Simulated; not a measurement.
The input (input.yaml):

```yaml
crystal:
  periodic: [false, false, false]
  atoms:
    - { symbol: Si, position_ang: [0.035313, 0.0, 0.013895] }
    - { symbol: H, position_ang: [0.000328, 0.0, 1.483141] }
    - { symbol: Cl, position_ang: [1.933674, 0.0, -0.706223] }
    - { symbol: F, position_ang: [-0.729257, 1.291505, -0.549556] }
    - { symbol: F, position_ang: [-0.729257, -1.291505, -0.549556] }
basis:
  gaussian: { orbitals: def2-SVP }
hamiltonian:
  xc: pbe0
  dispersion: d4
md:
  timestep: 0.25
  n_steps: 250
  ensemble: nvt_nose_hoover
  temperature: 400.0
  initial_velocities: maxwell_boltzmann
  seed: 224319
```

Launched with:

```bash
$ dft run input.yaml --threads 1 --pin off --max-ram 2048MiB --backend cpu --events-out ev --progress --plain --runs-dir out
```

Hardware: 1 thread of Arm Neoverse V2, on a shared host.

Task: Roughly how long does this run take, and how much memory?

Result: 6.3 min, with a peak of 0.13 GiB, for 251 ionic steps.
